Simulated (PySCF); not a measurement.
Work out the structure from these simulated measurements.

Formula: C5H10Si.

- 1H NMR: chemical shifts (computed TMS as zero) by class: 2.09 (1 H), 0.16 (9 H) ppm [GIAO B3LYP/pcSseg-1]
- UV, first state: lowest singlet excitation: 6.06 eV (204 nm, f = 0.000) [TDDFT CAM-B3LYP/def2-SVPD]
- Polarisability: 84.7 au [CAM-B3LYP/def2-SVPD]
- NMR, other nuclei: isotropic shieldings of nuclei other than C and H, by class: 358 (1 Si) ppm [GIAO B3LYP/pcSseg-1]
- 13C NMR: chemical shifts (computed TMS as zero) by class: 98.8 (1 C), 91.5 (1 C), 0.4 (3 C) ppm [GIAO B3LYP/pcSseg-1]
- Rotational structure: rotational constants A, B, C: 3.121, 1.940, 1.938 GHz [PBE0-D3(BJ)/def2-SVP]

The electronic properties come from PySCF, for the isolated species, density fitting. Levels stand in brackets. Geometry: PBE0-D3(BJ)/def2-SVP; no solvent, vibrations or thermal averaging. NMR classes are plain means over equivalent atoms (diastereotopic ones count apart unless rotation or inversion swaps them), as if these changed places fast.

Question: Propose a structure and show how it fits.

Answer: 5 carbons fall into 3 classes; from least to most shielded: carbon bonded to C and H (98.8 ppm), carbon bonded to C and Si (91.5 ppm), carbon bonded to Si and 3 H (0.4 ppm, 3 C). Hydrogen classes from least to most shielded: 1 H on a carbon bonded to C and H (2.09 ppm), 9 H on 3 like atoms (carbon bonded to Si and 3 H) (0.16 ppm). The other shieldings belong to: 358 ppm, silicon bonded to 4 C. By its constants the optimised geometry is a nearly prolate symmetric top. Structure: `C#C[Si](C)(C)C` (Si(CCH)Me3). Computed isomers that give other values at the same levels: `C=CC(=C)C[SiH3]` (rotational constant A: 3.605 GHz; this holds for the one conformer computed); `C=CC1C[SiH2]C1` (rotational constant A: 6.369 GHz; this holds for the one conformer computed); `C=C[SiH2]C(=C)C` (rotational constant A: 5.021 GHz; this holds for the one conformer computed). The assignments are read from this structure; whether some other isomer fits the data as well wasn't checked.

Wall times with 16 atoms in the input: B3LYP/pcSseg-1 NMR shielding, 39 s; PBE0-D3(BJ)/def2-SVP geometry optimisation (4 runs), 43 s to 2.1 min each; TDDFT CAM-B3LYP/def2-SVPD, 1.7 min. They ran on one thread of Intel Xeon at 2.5 GHz (where recorded). The times give a sense of scale, and aren't a controlled comparison. Some hosts were shared with other jobs, which can slow a run.
